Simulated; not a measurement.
Reaction (redistribution): `CCB(F)CC` + `[F][Al]([F])[Br]` → `CCB(F)Br` + `C[CH2][Al]([F])[F]`

Isolated molecules relaxed with PBE0-D4/def2-TZVP; ΔE leaves out vibrations. CCSD(T)/CBS is the MP2 limit (def2-TZVPP, def2-QZVPP) plus CCSD(T) − MP2 in def2-TZVPP, frozen cores. DFT in def2-TZVPP. B3LYP here is the variant with VWN-RPA as its local correlation; programs differ in this. HSE06 is defined as in plane-wave codes. For Br outer-core shells are correlated without core-valence functions, which leaves a few kJ/mol of doubt a bond. Scalar relativity is left out up to krypton. Each species was taken in one conformer, which may not be the lowest.

```
             level  ΔE (kJ/mol)  difference from CCSD(T)/CBS
       LDA (SPW92)         62.1                        -12.5
            PBE-D4         62.1                        -12.5
         revPBE-D4         63.9                        -10.7
           BLYP-D4         63.6                        -11.0
         r2SCAN-D4         72.3                         -2.3
            B97M-V         73.1                         -1.5
           PBE0-D4         70.0                         -4.6
          B3LYP-D4         70.1                         -4.5
        r2SCANh-D4         73.9                         -0.7
        r2SCAN0-D4         76.2                          1.6
          HSE06-D4         69.8                         -4.8
          BHLYP-D4         79.0                          4.4
      CAM-B3LYP-D4         73.6                         -1.0
           ωB97M-V         71.6                         -3.0
            B2PLYP         71.3                         -3.3
          PBE-QIDH         74.2                         -0.4
               PBE         61.7                        -12.9
              PBE0         69.7                         -4.9
             B3LYP         69.8                         -4.8
           r2SCANh         73.6                         -1.0
           r2SCAN0         75.9                          1.3
             HSE06         69.6                         -5.0
         CAM-B3LYP         73.4                         -1.2
           LC-ωPBE         73.7                         -0.9
RPA@PBE/def2-TZVPP         68.6                         -6.0
       HF/def2-SVP         87.5                         12.9
      MP2/def2-SVP         73.0                         -1.6
     CCSD/def2-SVP         76.6                          2.0
  CCSD(T)/def2-SVP         73.8                         -0.8
     HF/def2-TZVPP         89.8                         15.2
    MP2/def2-TZVPP         70.9                         -3.7
SCS-MP2/def2-TZVPP         72.7                         -1.9
   CCSD/def2-TZVPP         75.5                          0.9
CCSD(T)/def2-TZVPP         72.3                         -2.3
     HF/def2-QZVPP         90.7                         16.1
    MP2/def2-QZVPP         72.6                         -2.0
SCS-MP2/def2-QZVPP         74.5                         -0.1
      HF/CBS(def2)         90.8                         16.2
     MP2/CBS(def2)         73.2                         -1.4
    CCSD/CBS(def2)         77.8                          3.2
       CCSD(T)/CBS         74.6                            0
```

Largest T1 diagnostic among the species: 0.012.

In def2-TZVPP, CCSD(T) changes the Hartree–Fock value by −17.5 kJ/mol (the triples alone add −3.2 kJ/mol) and MP2 changes it by −18.8 kJ/mol. From r2SCAN to r2SCAN0 (25 % exact exchange), in def2-TZVPP and without D4, ΔE moves by +4.0 kJ/mol.

CCSD(T)/CBS has its own doubt, a few kJ/mol and more with outer-core shells, so smaller differences from it don't rank the levels.

Wall-clock times of runs on species here (4 to 16 atoms): revPBE-D4/def2-TZVPP single point (4 runs), 1.2 to 2 s each; PBE0-D4/def2-TZVPP single point (4 runs), 1.9 to 3.3 s each; CAM-B3LYP-D4/def2-TZVPP single point (4 runs), 2.2 to 4 s each; r2SCAN0-D4/def2-TZVPP single point (4 runs), 3.1 to 4.2 s each; wB97M-V/def2-TZVPP single point (4 runs), 6.5 to 11 s each; CCSD(T)/def2-TZVPP single point (4 runs), 12 s to 5.1 min each. They ran on 2 to 4 threads of Arm Neoverse V2 or Intel Xeon 6975P-C (where recorded). Some hosts were shared, so the times are rough. The program was a development build.
